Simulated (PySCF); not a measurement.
Mean harmonic wavenumber (cm⁻¹) of eight silicon and germanium compounds: PBE-D3(BJ) beside PBE0-D3(BJ), computed with PySCF for isolated molecules in the bases named; differences from unrounded values. The eight are the first of their class met in an unordered collection, after screening for sound electronic states; none was chosen by its value. Each level has its own optimised geometry.

| molecule | basis | PBE0-D3(BJ) |
|---|---|---|
| H8N2OSi2, SMILES N[SiH2][Si@@H](N)O | def2-SVP | 1242 |
| Se(SeH)(OSiH3) (H4OSe2Si), SMILES [SeH][Se]O[SiH3] | def2-SVP | 931 |
| FH7N2Si2, SMILES N[SiH2]N[SiH2]F | def2-SVP | 1182 |
| C2H7ClFNSi, SMILES CC[Si@](N)(F)Cl | def2-SVP | 1291 |
| C₃H₈N₂Si, SMILES C[Si@]1(N)C=NC1 | def2-SVP | 1355 |
| Ge(H)2(Me)(NH2) (CH7GeN), SMILES [CH3][GeH2][NH2] | def2-SVP | 1425 |
| C3H4O2Si, SMILES C1=CC(O[SiH2]1)=O | def2-SVP | 1182 |
| C3H12Si3, SMILES [SiH3][SiH2][SiH]1CCC1 | def2-SVP | 1221 |

Problem. Estimate the PBE-D3(BJ) values and say how PBE-D3(BJ) differs from PBE0-D3(BJ) over the set. (The exact figures need the calculation; the answer reports its results.)

Solution. 
```
molecule                                            PBE-D3(BJ)  difference
--------------------------------------------------  ----------  ----------
H8N2OSi2, SMILES N[SiH2][Si@@H](N)O                       1192         -49
Se(SeH)(OSiH3) (H4OSe2Si), SMILES [SeH][Se]O[SiH3]         893         -38
FH7N2Si2, SMILES N[SiH2]N[SiH2]F                          1144         -38
C2H7ClFNSi, SMILES CC[Si@](N)(F)Cl                        1251         -40
C₃H₈N₂Si, SMILES C[Si@]1(N)C=NC1                          1310         -46
Ge(H)2(Me)(NH2) (CH7GeN), SMILES [CH3][GeH2][NH2]         1379         -46
C3H4O2Si, SMILES C1=CC(O[SiH2]1)=O                        1135         -47
C3H12Si3, SMILES [SiH3][SiH2][SiH]1CCC1                   1181         -40
```
PBE-D3(BJ) lies below PBE0-D3(BJ) in 8 and above it in 0 of the eight; the mean signed difference is -43 and the largest -49 cm⁻¹.
